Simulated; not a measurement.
Ligand exchange: Cd(CH3)2 + In(OH)3 → Cd(CH3)(OH) + In(CH3)(OH)2

Species: Cd(CH3)2 (dimethylcadmium), singlet; In(OH)3, singlet; Cd(CH3)(OH), singlet; In(CH3)(OH)2, singlet. The partners trade CH3 for OH: Cd–CH3 and In–OH bonds give way to Cd–OH and In–CH3.

Shapes, held fixed at every level: PBE0-D4/def2-TZVP. Flexible molecules stand in one conformer, not always the lowest. Programs: an electronic-structure code. Electronic energies: no zero-point or thermal term.

Question: Estimate ΔE of this reaction.

Answer: The highest level, CCSD(T)/def2-TZVPP, gives ΔE = -7.7 kJ/mol; the levels span -13.1 to +4.2. They disagree on the sign: 1 of 7 are positive. The column of differences is taken from that level and isn't an error. No measured value is set beside it here. For atoms past krypton def2 sets carry core potentials with scalar relativity. Outer-core shells of Cd, In are correlated, in sets that cover them unevenly.

```tsv
level	kind	ΔE (kJ/mol)	less CCSD(T)/def2-TZVPP
r2SCAN-D4/def2-TZVPP	meta-GGA	-13.0	-5.3
B3LYP-D4/def2-TZVPP	global hybrid	-13.1	-5.4
wB97M-V/def2-TZVPP	range-separated hybrid	-10.6	-2.9
B2PLYP/def2-TZVPP	double hybrid	-10.9	-3.2
MP2/def2-SVP	perturbation theory	+4.2	+11.9
MP2/def2-TZVPP	perturbation theory	-6.5	+1.2
CCSD(T)/def2-TZVPP	coupled cluster or CI	-7.7	0.0
```

Run times: 26 timed runs behind this (inputs of 7 to 9 atoms) took 1.7 s to 4.6 min of wall time each (median 5.2 s), on 2 to 4 threads of Arm Neoverse V2 (where recorded), plus one NVIDIA H100 GPU for one of the runs. Some hosts and some GPUs were shared with other jobs. The program was a development build.
